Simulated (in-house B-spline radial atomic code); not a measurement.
Configurations of the californium ion Cf²⁺, with energies counted from [Rn] 5f10. Method: Dirac-Hartree-Fock, average of configuration, Fermi nucleus of rms radius 5.84348 fm. Calculated with a B-spline radial code for spherical atoms. Energies include first-order Breit, QED and recoil terms.

Occupations are held fixed; configurations that lie above the ionisation limit could autoionise.

```csv
configuration,E - E(ref) (eV),highest orbital,its <r> (bohr)
[Rn] 5f9 9d1,18.163,9d5/2,16.06
[Rn] 5f9 6g1,18.395,6g7/2,14.63
[Rn] 5f9 10p1,18.431,10p3/2,18.25
[Xe] 4f14 5d10 5f11 6s2 6p5,24.373,5f7/2,1.209
[Xe] 4f14 5d10 5f10 6s2 6p5 7s1,25.448,7s1/2,3.353
[Xe] 4f14 5d10 5f10 6s2 6p5 8g1,42.612,8g7/2,28.61
[Xe] 4f14 5d9 5f11 6s2 6p6,130.57,5f7/2,1.164
[Xe] 4f14 5d9 5f10 6s2 6p6 8g1,151.25,8g7/2,28.61
```

(1) Order these further configurations by energy, lowest first.
A. [Xe] 4f14 5d10 5f10 6s2 6p5 10d1
B. [Rn] 5f9 9s1
C. [Rn] 5f9 8s1
D. [Rn] 5f9 10g1
E. [Xe] 4f14 5d9 5f10 6s2 6p6 8p1

(2) How far above the reference does [Xe] 4f14 5d9 5f10 6s2 6p6 9p1 lie?

(3) How far above the reference does [Rn] 5f9 7g1 lie?

(4) How far above the reference does [Xe] 4f14 5d10 5f10 6s2 6p5 6d1 lie?

## Answers

(1) C (12.213 eV), B (15.99 eV), D (20.574 eV), A (41.899 eV), E (145.5 eV).

(2) 148.29 eV; its least bound orbital is 9p3/2 with <r> = 12.63 bohr.

(3) 19.298 eV; its least bound orbital is 7g7/2 with <r> = 21.12 bohr.

(4) 27.015 eV; its least bound orbital is 6d5/2 with <r> = 2.697 bohr.

Run times: 18 timed runs behind this took 3 to 11 s of wall time each (median 3.4 s), on one thread (processor not recorded).
